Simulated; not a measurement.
Species: Ba3+. Configuration: [Kr] 4d10 5s2 5p5. Calculated with a radial shooting solver on a logarithmic mesh with Libxc functionals: Dirac Kohn-Sham, LDA (Slater exchange, Perdew-Zunger correlation), spin-unpolarised, spherical densities, point nucleus; open shells fill j = l - 1/2 first.

Spin-orbit splittings of the eigenvalues, e(l+1/2) - e(l-1/2), with zeta = 2 splitting/(2l+1) and mean radii in bohr:

shell  occ.  splitting (eV)  zeta (eV)  <r> j=l-1/2  <r> j=l+1/2
2p        6           381.3      254.2      0.09197      0.09796
3p        6           73.66      49.11       0.2818       0.2938
3d       10           15.72      6.288       0.2645       0.2683
4p        6           15.50      10.33       0.6967       0.7242
4d       10           2.637      1.055       0.7937       0.8037
5p        5           2.350      1.567        1.783        1.854

The calculation behind this took 0.12 s on one thread of Arm Neoverse V2. The host was shared with other jobs.
